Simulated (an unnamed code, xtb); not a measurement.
One start, two levels: [Ti(OH)4]+, ligands placed rigidly round Ti1: tetrahedral.

```xyz
9

Ti     0.0410     0.0246    -0.0869
O      0.5735     1.1534     1.1013
H      0.3877     1.4861     1.9810
O     -0.2229     0.8454    -1.5833
H     -1.0098     1.2934    -1.9079
O     -1.4453    -0.7146     0.4396
H     -1.6940    -1.6229     0.2409
O      1.2542    -1.2036    -0.3050
H      2.1156    -1.2619     0.1201
```
Charge +1, spin multiplicity 2.

With GFN2-xTB (xtb) the first stationary point (minimum) lies 9.29 kcal/mol below the start; the intended bonds are there, in a shape that is tetrahedral; point group Td.

Question: What does PBE0/def2-TZVP, unrestricted in the unnamed code give from the same start?

Answer: The same connectivity: the first stationary point (minimum) lies 23.3 kcal/mol below the start; the intended bonds are there, in a shape that is four-coordinate with largest angles of 118° and 114°; point group Cs.
Bond lengths (Å): Ti1–O2 1.879, Ti1–O4 1.880, Ti1–O6 1.732, Ti1–O8 1.722, O2–H3 0.971, O4–H5 0.971, O6–H7 0.963, O8–H9 0.962; angles (°): O2–Ti1–O4 77.1, O2–Ti1–O6 113.6, O2–Ti1–O8 114.2, O4–Ti1–O6 113.6, O4–Ti1–O8 114.1, O6–Ti1–O8 117.6, Ti1–O2–H3 132.6, Ti1–O4–H5 132.6, Ti1–O6–H7 152.2, Ti1–O8–H9 177.2. The multiplicity was held at 2; other spin states were not compared, and one may lie lower.
GFN2-xTB: This xTB method has no spin polarisation; the multiplicity only sets the occupations.
PBE0: Another start of this set ends 1.78 kcal/mol lower at this level (four-coordinate with largest angles of 119° and 116°; that end against this one: sorted bond angles differing by up to 15°; C2).
PBE0: <S²> = 0.78. Bonds are judged by distance (1.2 times the sum of covalent radii, 1.32 for bridging hydrogen, 1.5 where pieces are held stiffly; atoms across a flat four-ring of two O, N, S or halogen bridges, and doubly bridged s-block atoms, are not joined).
